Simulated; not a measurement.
`CCB(Cl)Cl` + H₂S → `SB(Cl)Cl` + `CC` at 600 K and 1 bar (ligand exchange at a B–C bond).

Program: an electronic-structure code. Geometries: PBE0-D4/def2-TZVP. ΔE: electronic, gas phase. CBS: MP2 limit from def2 TZ/QZ plus the TZ coupled-cluster correction, frozen cores. This one scheme is used for every species. Each species was taken in one conformer, which may not be the lowest.

```
    species  CCSD(T)/CBS energy (Eh)  H − E (kJ/mol)  S (J/(mol·K))
`CCB(Cl)Cl`              -1023.56139           245.0          428.6
        H₂S               -398.97279            60.8          230.9
 `SB(Cl)Cl`              -1342.83724            83.5          367.2
       `CC`                -79.71954           228.8          274.9
```

H − E and S are ideal-gas, rigid-rotor, harmonic terms from PBE0-D4/def2-TZVP, for one conformer and one mirror image of each species. 1 Eh = 2625.50 kJ/mol, R = 8.31446 J/(mol·K).

Task: By hand: ΔE, ΔH, ΔS and ΔG.

Result: ΔE = (-1342.83724) + (-79.71954) − (-1023.56139) − (-398.97279) = -0.02260 Eh = -59.3 kJ/mol. Δ(H − E) = 83.5 + 228.8 − 245.0 − 60.8 = 6.5, so ΔH = -52.8 kJ/mol. ΔS = 367.2 + 274.9 − 428.6 − 230.9 = -17.4 J/(mol·K). ΔG = -52.8 − 600 × (-17.4)/1000 = -42.4 kJ/mol.

Task: By hand: the equilibrium constant, and the temperature at which ΔG would vanish if ΔH and ΔS stayed fixed.

Result: log₁₀ K = −ΔG/(RT ln 10) = 3.7. ΔG = 0 at ΔH/ΔS = 3034 K, far beyond where these terms or the molecules hold.

ΔH outweighs TΔS. A doubt of 5 kJ/mol in ΔE shifts log₁₀ K by 0.4 here. Other conformers and mirror images would add mixing entropy, several J/(mol·K) or more a flexible species. Modes under 60 cm⁻¹, often nearly free rotors, make the harmonic entropy too high. These are equilibria of isolated gas molecules and say nothing of rates. Largest T1 diagnostic: 0.012 (customary marks: 0.02 for closed shells, 0.045 for open ones).

Wall-clock times of runs on species here (3 to 10 atoms): PBE0-D4/def2-TZVP relaxation (4 runs), 0.6 to 32 s each; PBE0-D4/def2-TZVP vibrational analysis (4 runs), 2.9 s to 2.4 min each. They ran on 2 to 4 threads of Arm Neoverse V1 (where recorded). Some hosts were shared, so the times are rough. The program was a development build.
